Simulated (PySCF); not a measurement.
# Finite-field polarisability of Al⁺ (aluminium, charge +1)

[Ne] 3s2, closed-shell 1S. All numbers are calculated (PySCF 2.14, scalar relativity by spin-free X2C-1e, in dyall-av3z). Frozen: [Ne]. Energy changes in a uniform field (μhartree):

| axis | F (au) | HF | MP2 | CCSD | CCSD(T) |
| --- | --- | --- | --- | --- | --- |
| x | 0.0028 | -102.484 | -98.835 | -97.242 | -97.242 |
| x | 0.0056 | -410.028 | -395.427 | -389.052 | -389.052 |

(1) Derive α along x at CCSD(T) from the two fields.

(2) And the mean polarisability at each level?

## Answers

(1) With ΔE = −αF²/2 − γF⁴/24, α = −(16 ΔE(F) − ΔE(2F))/(6F²) = 24.80 bohr³.

(2) HF 26.14, MP2 25.21, CCSD 24.80, CCSD(T) 24.80 bohr³.
